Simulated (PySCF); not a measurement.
Ga(H)2(OH)(NH3) (GaH6NO), SMILES N.[OH][GaH2] (of its parts, which are bonded in the computed structure), neutral, multiplicity 1. Atoms are numbered in the order given.

```xyz
9

Ga    -0.4384     0.2882     0.0000
H     -1.1865     0.4091     1.3855
H     -1.1865     0.4091    -1.3855
O      1.3353     0.7839     0.0000
H      1.5333     1.7242     0.0000
N      0.3162    -1.6877     0.0000
H      1.3130    -1.4462     0.0000
H      0.1106    -2.2440    -0.8294
H      0.1106    -2.2440     0.8294
```

Coordinates come from a ωB97X-D3(BJ)/def2-SVP optimisation.

Method: CAM-B3LYP/def2-TZVPD (PySCF).

ESP charges are fitted to the potential on shells at 1.4 to 2.0 van der Waals radii. Atomic charges (e):

```json
[
 {"atom": "Ga1", "ESP fit": "0.69", "meta-Löwdin": "0.43", "IAO": "0.61"},
 {"atom": "H2", "ESP fit": "-0.26", "meta-Löwdin": "-0.13", "IAO": "-0.19"},
 {"atom": "H3", "ESP fit": "-0.26", "meta-Löwdin": "-0.13", "IAO": "-0.19"},
 {"atom": "O4", "ESP fit": "-0.85", "meta-Löwdin": "-0.80", "IAO": "-0.84"},
 {"atom": "H5", "ESP fit": "0.40", "meta-Löwdin": "0.32", "IAO": "0.35"},
 {"atom": "N6", "ESP fit": "-0.61", "meta-Löwdin": "-0.48", "IAO": "-0.61"},
 {"atom": "H7", "ESP fit": "0.33", "meta-Löwdin": "0.27", "IAO": "0.31"},
 {"atom": "H8", "ESP fit": "0.29", "meta-Löwdin": "0.25", "IAO": "0.29"},
 {"atom": "H9", "ESP fit": "0.29", "meta-Löwdin": "0.25", "IAO": "0.29"}
]
```
